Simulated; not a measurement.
Rf2+, 102 electrons, occupied as [Rn] 5f14 7s1.75 6f0.25 (fractional occupations, a model configuration). Method: scalar-relativistic Kohn-Sham, LDA (Slater exchange, Perdew-Wang correlation), spin-unpolarised, spherical densities, finite nucleus; Fermi nuclear charge, rms radius 5.95 fm (estimated from 0.836 A^(1/3) + 0.57 fm); computed with a radial shooting solver on a logarithmic mesh with Libxc functionals.

Unscreened Slater integrals over Kohn-Sham orbitals (eV).

integral      value
F0(6f,6f)    4.2658
F2(6f,6f)    2.2752
F4(6f,6f)    1.4931
F6(6f,6f)    1.0952
F0(6f,7s)    5.2773
G3(6f,7s)    1.0544
F0(6f,5f)    5.5197
F2(6f,5f)   0.41856
F4(6f,5f)   0.11821
F6(6f,5f)  0.065213
G0(6f,5f)  0.077756
G2(6f,5f)  0.081656
G4(6f,5f)  0.062177
G6(6f,5f)  0.048252
F0(6f,6p)    5.4676
F2(6f,6p)   0.77359
G2(6f,6p)   0.11592
G4(6f,6p)  0.086361
F0(7s,7s)    8.7647
F0(7s,5f)    11.077
G3(7s,5f)   0.59367
F0(7s,6p)    10.566
G1(7s,6p)    1.2708
F0(5f,5f)    26.430
F2(5f,5f)    13.175
F4(5f,5f)    8.6451
F6(5f,5f)    6.3670
F0(5f,6p)    19.673
F2(5f,6p)    8.2487
G2(5f,6p)    4.8384
G4(5f,6p)    3.6522
F0(6p,6p)    17.014
F2(6p,6p)    9.3118

Derived for the open shells (J is the average intra-shell exchange parameter used in DFT+U). 6f: F4/F2 = 0.656, F6/F2 = 0.481, J = (286 F2 + 195 F4 + 250 F6)/6435 = 0.1889 eV.

The calculation behind this needed 0.23 s of wall time on one thread (processor not recorded).
